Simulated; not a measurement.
Reaction (atomization): `CC(F)C(F)(F)CF` → 4 C• + 4 F• + 6 H•

Program: an electronic-structure code. Geometries: PBE0-D4/def2-TZVP. ΔE: electronic, gas phase. CCSD(T)/CBS adds triple-zeta CCSD(T) − MP2 to the extrapolated MP2 energy (def2 sets, frozen cores). This one scheme is used for every species, atoms too. DFT in def2-TZVPP. No spin–orbit coupling; open shells (•) take unrestricted orbitals. Spin–orbit coupling would lower the free atoms: a little for C, F. One conformer a species, not always the lowest.

| species | LC-ωPBE energy (Eh) |
| --- | --- |
| `CC(F)C(F)(F)CF` | -555.34090 |
| C• | -37.82224 |
| F• | -99.71478 |
| H• | -0.50601 |

Work out ΔE.

ΔE = 6 × (-0.50601) + 4 × (-37.82224) + 4 × (-99.71478) − (-555.34090) = 2.15676 Eh = +5662.6 kJ/mol. CCSD(T)/CBS gives +5628.0 kJ/mol.

Largest T1 diagnostic among the species: 0.011.

From PBE to PBE0 (25 % exact exchange), in def2-TZVPP and without D4, ΔE moves by −143.4 kJ/mol: exact exchange takes away binding that semilocal exchange gives to molecules. At CCSD(T), def2-SVP lies −235.1 kJ/mol from the extrapolated value and def2-TZVPP −139.4 kJ/mol: correlation converges slowly with the basis, and small sets miss more of it in the bonded molecule than in its fragments. Leaving LDA and LC-ωPBE aside and taking each functional with its dispersion term where it has one, the values, not all of them listed here, spread over 415.0 kJ/mol, from BHLYP-D4 to PBE-D4. LDA lies +840.1 kJ/mol from PBE without D4, its usual overbinding.

For atomizations the MP2-based limit and the directly extrapolated one differ by several kJ/mol either way, and by 10 to 25 for some Ge, Se and Sn compounds, so smaller differences from it don't rank the levels.

Wall-clock times of runs on species here (14 atoms): PBE0-D4/def2-TZVPP single point, 12 s; LC-wPBE/def2-TZVPP single point, 14 s; PBE-D4/def2-TZVPP single point, 14 s; BHLYP-D4/def2-TZVPP single point, 17 s; PBE0-D4/def2-TZVP relaxation, 24 s; CCSD(T)/def2-TZVPP single point, 30 s. They ran on one NVIDIA H100 GPU, with 2 threads of AMD EPYC 7R13. The hosts and some GPUs were shared with other jobs. The program was a development build.
